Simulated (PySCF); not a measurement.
The 3-electron isoelectronic series, non-relativistic

All values are computed (PySCF 2.14, energy differences of UHF-based or UKS calculations, no spin-orbit coupling). Each ion has its own even-tempered basis scaled to its charge (17s8p5d5f4g for the first); frozen: nothing. Ionisation energies in eV, correlation energies of the ion in mhartree.

```csv
ion,configuration,UHF,LDA,PBE,PBE0,r2SCAN,MP2 (all electrons),E_corr MP2,"NIST (with spin-orbit, Breit and QED)"
Hg⁷⁷⁺,[He] 2s1 (2S),20909.7,20898.9,20916.3,20914.7,20905.0,20909.9,-52.0,23544.1 ± 0.3 (t)
Pb⁷⁹⁺,[He] 2s1 (2S),21990.1,21979.0,21996.8,21995.2,21985.3,21990.3,-52.0,24938.2 ± 0.4 (t)
Po⁸¹⁺,[He] 2s1 (2S),23097.7,23086.3,23104.6,23103.0,23092.8,23097.9,-52.0,26390.4 ± 0.4 (t)
Rn⁸³⁺,[He] 2s1 (2S),24232.6,24220.8,24239.6,24237.9,24227.5,24232.7,-52.0,27903.1 ± 0.5 (t)
Ra⁸⁵⁺,[He] 2s1 (2S),25394.6,25382.5,25401.8,25400.1,25389.4,25394.8,-52.0,29479.8 ± 0.5 (t)
Th⁸⁷⁺,[He] 2s1 (2S),26583.8,26571.4,26591.2,26589.4,26578.5,26584.0,-52.0,31122.8 ± 0.6 (t)
U⁸⁹⁺,[He] 2s1 (2S),27800.3,27787.6,27807.8,27806.0,27794.9,27800.5,-52.0,32836.5 ± 0.6 (t)
Pu⁹¹⁺,[He] 2s1 (2S),29044.0,29030.9,29051.7,29049.8,29038.4,29044.2,-52.1,34625.8 ± 0.7 (t)
Cm⁹³⁺,[He] 2s1 (2S),30314.9,30301.5,30322.7,30320.8,30309.2,30315.1,-52.1,36493 ± 0.9 (t)
Cf⁹⁵⁺,[He] 2s1 (2S),31613.0,31599.3,31621.0,31619.1,31607.1,31613.1,-52.1,38443.5 ± 1 (t)
```

Each ion has its own basis, so a series isn't perfectly smooth.

NIST values marked (s) are semi-empirical, (t) theoretical. Open shells are high-spin determinants of the terms that Hund's rules give.

All relativistic terms are absent from the calculated values; where these lie close to NIST, scalar and spin-orbit shifts of opposite sign can cancel.
